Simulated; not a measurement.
Species: neutral arsenic. Configuration: [Ar] 3d10 4s2 4p3. Calculated with a radial shooting solver on a logarithmic mesh with Libxc functionals: scalar-relativistic Kohn-Sham, r2SCAN, spin-polarised, spherical densities, finite nucleus; open shells are filled with parallel spins first; meta-GGA in the generalised Kohn-Sham scheme; Fermi nuclear charge, rms radius 4.0968 fm.

Normalised radial functions P(r) = r R(r), r in bohr:

| r | 3p down |
|---|---|
| 0.003988 | 0.0069 |
| 0.005235 | 0.0114 |
| 0.006871 | 0.0188 |
| 0.009019 | 0.0307 |
| 0.01193 | 0.0504 |
| 0.01566 | 0.0806 |
| 0.02056 | 0.1266 |
| 0.02699 | 0.1941 |
| 0.03571 | 0.2913 |
| 0.04687 | 0.4132 |
| 0.06152 | 0.5519 |
| 0.08075 | 0.6781 |
| 0.106 | 0.7361 |
| 0.1402 | 0.6445 |
| 0.1841 | 0.3406 |
| 0.2416 | -0.1729 |
| 0.3171 | -0.7763 |
| 0.4196 | -1.2543 |
| 0.5508 | -1.3722 |
| 0.723 | -1.1313 |
| 0.949 | -0.7106 |
| 1.246 | -0.3312 |
| 1.648 | -0.1054 |
| 2.163 | -0.0229 |
| 2.839 | -0.0031 |
| 3.727 | -0.0002 |
| 4.931 | 0.0000 |
| 6.473 | 0.0000 |
| 8.496 | 0.0000 |

3p down: eigenvalue -136.74 eV, 1 radial node at r = 0.223 bohr, <r> = 0.616 bohr, 90 % of the charge inside 0.944 bohr.

The run behind this took 0.24 s (wall time) on one thread of Arm Neoverse N1. The host was shared with other jobs, which can slow a run.
